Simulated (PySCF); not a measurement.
NMR problem set

[PySCF 2.14: shieldings: GIAO PBE0/pcSseg-1; GFN2-xTB geometry; one averaged value for each set of equivalent atoms; isolated molecule; non-relativistic Hamiltonian; one computed conformer]

Referencing at the same level of theory: ¹H and ¹³C vs TMS. Where no couplings were computed, multiplicities follow the n + 1 count of equivalent neighbours, and m marks all less simple cases (inequivalent or close neighbours, rings, F or P nearby). Shifts are as computed. Against solution values, carbons near 30 ppm lie about +3 ppm off and those near 130 ppm about +5 ppm. Of 1313 compounds with measured shifts, 239 miss one by over three times the rms of a fit or turn the order of signals round; such compounds aren't used in these exercises.

Problem. C$_{8}$H$_{8}$. ¹H NMR (500 MHz, computed): δ 7.53 (m, 2H), 7.39 (m, 2H), 3.97 (m, 1H), 1.61 (d, 3H). ¹³C{¹H} NMR (computed): δ 141.4, 133.8, 118.2, 33.0, 25.5. Identify the compound.

Solution. SMILES CC1c2ccccc21. The formula gives 5 degrees of unsaturation (2 rings in the answer). 5 carbon signals for 8 carbons: some carbons are equivalent by symmetry or fast rotation. Carbon types of the structure: 2 × C, 5 × CH, 1 × CH3, which accounts for all hydrogens. δC 141.4: substituted aromatic carbon. δC 133.8, 118.2: aromatic CH. δC 33.0: three-membered-ring carbon; a saturated carbon with 3 carbon neighbours and no heteroatom attached. δC 25.5: methyl carbon; a saturated carbon with 1 carbon neighbour and no heteroatom attached.

The shifts were computed for this structure.

Problem. C$_{8}$H$_{8}$. ¹H NMR (600 MHz, computed): δ 5.81 (m, 1H), 5.76 (m, 1H), 2.22 (s, 3H), 2.00 (s, 3H). ¹³C{¹H} NMR (computed): δ 134.1 (C), 132.9 (CH2), 89.1 (C), 86.3 (C), 79.1 (C), 72.1 (C), 26.9 (CH3), 6.0 (CH3). Give a structure.

Solution. `CC#CC#CC(=C)C`. The formula gives 5 degrees of unsaturation (no ring in the answer). 8 carbon signals for 8 carbons: no two carbons are equivalent. Carbon types of the structure: 5 × C, 1 × CH2, 2 × CH3, which accounts for all hydrogens. δC 134.1: fully substituted alkene carbon; the olefinic region. δC 132.9: terminal =CH2 carbon; an sp2 carbon of a C=C bond. δC 89.1, 86.3, 79.1, 72.1: alkyne carbon; the triple bond shields along its axis, which puts it between sp3 and sp2 carbons. δC 6.0: propargylic methyl carbon; aliphatic region, no heteroatom directly attached.

This is the structure that produced the data.

Run times: of two timed runs behind this (PBE0/pcSseg-1 NMR shielding; inputs of 16 atoms), the shorter took 18 s of wall time and the longer 27 s, on one thread of AMD EPYC 7R43 or Intel Xeon Platinum 8488C. The hosts were shared with other jobs, which can slow a run.
